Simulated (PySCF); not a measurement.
A species of formula CH12OSi4 has this rotational fingerprint, computed with wB97X-D/def2-SVPD in PySCF (dipole) on a GFN2-xTB geometry, gas phase:

```
Rotational constants : A = 1683, B = 931.5, C = 856.4 MHz
Dipole components    : |μa| = 0.57 D, |μb| = 0.22 D, |μc| = 0.19 D
Inertial defect      : -252.81 u·Å²
κ                    : -0.82
```

Task: Which candidate fits, each taken in the one conformer that was computed?
A. `CO[Si]([SiH3])([SiH3])[SiH3]`
B. `[CH3:1][O:2][SiH2:3][SiH2:4][SiH2:5][SiH3:6]` with C1–O2–Si3–Si4 180°, O2–Si3–Si4–Si5 2°, Si3–Si4–Si5–Si6 -41°
C. `[SiH3:1][CH2:2][Si@H:3]([SiH3:4])[O:5][SiH3:6]` with Si1–C2–Si3–Si4 175°, C2–Si3–O5–Si6 -19°
D. `[SiH3:1][O:2][SiH2:3][CH:4]([SiH3:5])[SiH3:6]` with Si1–O2–Si3–C4 35°, O2–Si3–C4–Si5 -63°

Result: D. It is [SiH3]O[SiH2]C([SiH3])[SiH3], an asymmetric top, point group C1. The candidates at the same level (rigid rotor, commonest isotopes):

```json
{"SMILES": "[SiH3]O[SiH2]C([SiH3])[SiH3]", "A (MHz)": "1683", "B (MHz)": "931.5", "C (MHz)": "856.4", "μa (D)": "0.57", "μb (D)": "0.22", "μc (D)": "0.19", "Δ (u·Å²)": "-252.81", "point group": "C1", "rotor": "asymmetric top"}
{"SMILES": "[SiH3]C[Si@H]([SiH3])O[SiH3]", "A (MHz)": "1428", "B (MHz)": "1001", "C (MHz)": "628.3", "μa (D)": "0.37", "μb (D)": "0.42", "μc (D)": "0.42", "Δ (u·Å²)": "-54.64", "point group": "C1", "rotor": "asymmetric top"}
{"SMILES": "CO[Si]([SiH3])([SiH3])[SiH3]", "A (MHz)": "1163", "B (MHz)": "1094", "C (MHz)": "949.6", "μa (D)": "0.99", "μb (D)": "0.02", "μc (D)": "0.47", "Δ (u·Å²)": "-364.07", "point group": "–", "rotor": "asymmetric top"}
{"SMILES": "CO[SiH2][SiH2][SiH2][SiH3]", "A (MHz)": "1584", "B (MHz)": "1088", "C (MHz)": "701.8", "μa (D)": "1.01", "μb (D)": "0.71", "μc (D)": "0.15", "Δ (u·Å²)": "-63.20", "point group": "C1", "rotor": "asymmetric top"}
```

`CO[Si]([SiH3])([SiH3])[SiH3]` has A 31 % too low; `CO[SiH2][SiH2][SiH2][SiH3]` has C 18 % too low; `[SiH3]C[Si@H]([SiH3])O[SiH3]` has C 27 % too low. No structure here is proved a minimum.

Time and hardware: 4 timed runs behind this (TDDFT wB97X-D/def2-SVPD; inputs of 18 atoms) took 67 to 74 s of wall time each, on one thread of Arm Neoverse V1 or Intel Xeon Platinum 8259CL. The hosts were shared with other jobs, which can slow a run.
